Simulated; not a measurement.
MgC4⁺. Charge 1, multiplicity 2. Geometry PBE0-D4/def2-SVP.

Cartesian coordinates in Å:
```
Mg -1.058 1.051 -0.110
C -0.246 -0.346 -1.578
C 0.651 -0.399 0.718
C 0.180 0.412 1.571
C 0.473 -0.717 -0.601
```

Another isomer (doublet) lies 0.24 eV lower at PBE0-D4/def2-TZVP; other spin states weren't run for this one.

Estimate the α-spin orbital energies around the gap (eV) with PBE-D4/def2-TZVP, r2SCAN-D4/def2-TZVP, PBE0-D4/def2-TZVP, r2SCAN0-D4/def2-TZVP, BHLYP-D4/def2-TZVP.


```tsv
orbital	PBE-D4/def2-TZVP	r2SCAN-D4/def2-TZVP	PBE0-D4/def2-TZVP	r2SCAN0-D4/def2-TZVP	BHLYP-D4/def2-TZVP
HOMO−9	-55.49	-57.03	-59.71	-60.77	-63.97
HOMO−8	-26.87	-27.94	-29.57	-30.22	-32.05
HOMO−7	-24.20	-25.19	-26.75	-27.38	-29.14
HOMO−6	-20.72	-21.35	-22.72	-23.12	-24.61
HOMO−5	-15.75	-16.00	-17.11	-17.27	-18.26
HOMO−4	-14.83	-15.08	-16.21	-16.37	-17.40
HOMO−3	-14.11	-14.49	-15.58	-15.86	-16.98
HOMO−2	-13.64	-14.00	-15.15	-15.43	-16.60
HOMO−1	-12.58	-12.91	-13.80	-14.05	-14.79
HOMO	-11.99	-12.11	-13.05	-13.13	-13.95
LUMO	-9.87	-9.35	-9.06	-8.69	-8.51
LUMO+1	-7.76	-7.49	-6.83	-6.66	-5.94
LUMO+2	-7.46	-7.14	-6.47	-6.16	-5.58
LUMO+3	-7.46	-6.90	-6.34	-6.13	-5.25
LUMO+4	-5.63	-4.96	-4.81	-4.43	-4.13
LUMO+5	-4.14	-3.42	-3.40	-3.02	-2.94
β HOMO	-11.76	-11.86	-12.77	-12.84	-13.66
β LUMO	-11.17	-10.71	-10.10	-9.77	-9.00
```

Wall times with 5 atoms in the input: PBE-D4/def2-TZVP single point, 2.2 s; r2SCAN-D4/def2-TZVP single point, 4.5 s; BHLYP-D4/def2-TZVP single point, 6 s; PBE0-D4/def2-TZVP single point, 6.5 s; r2SCAN0-D4/def2-TZVP single point, 10 s. They ran on 4 threads of Arm Neoverse V1. The times give a sense of scale, and aren't a controlled comparison. The hosts were shared with other jobs. The program was a development build.
